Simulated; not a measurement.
Program: an electronic-structure code. Geometries: PBE0-D4/def2-TZVP. ΔE: electronic, gas phase. CBS: MP2 limit from def2 TZ/QZ plus the TZ coupled-cluster correction, frozen cores. Functionals use def2-TZVPP. One conformer a species, not always the lowest.

Reaction (redistribution): `CB[SiH2]S` + `BSC(=N)[SiH3]` → `BS[SiH2]BC` + `N=C([SiH3])S`

Is it downhill or uphill in electronic energy at CCSD(T)/CBS, and by how much? (Best estimate.)

Computed: Uphill: ΔE = +5.0 kJ/mol.

What do these levels give: PBE, PBE0, MP2/def2-TZVPP, CCSD/def2-TZVPP, CCSD(T)/def2-TZVPP, MP2/def2-QZVPP? (Best estimate.)

The program gave: PBE 2.0, PBE0 4.3, MP2/def2-TZVPP 3.3, CCSD/def2-TZVPP 5.6, CCSD(T)/def2-TZVPP 5.0, MP2/def2-QZVPP 3.2 kJ/mol.

Largest T1 diagnostic among the species: 0.015.

Wall-clock times of runs on species here: CCSD(T)/def2-TZVPP single point (4 runs), 66 s to 6 min each. They ran on 2 to 4 threads of various AMD EPYC, Arm Neoverse and Intel Xeon processors. Shared hosts; development build.
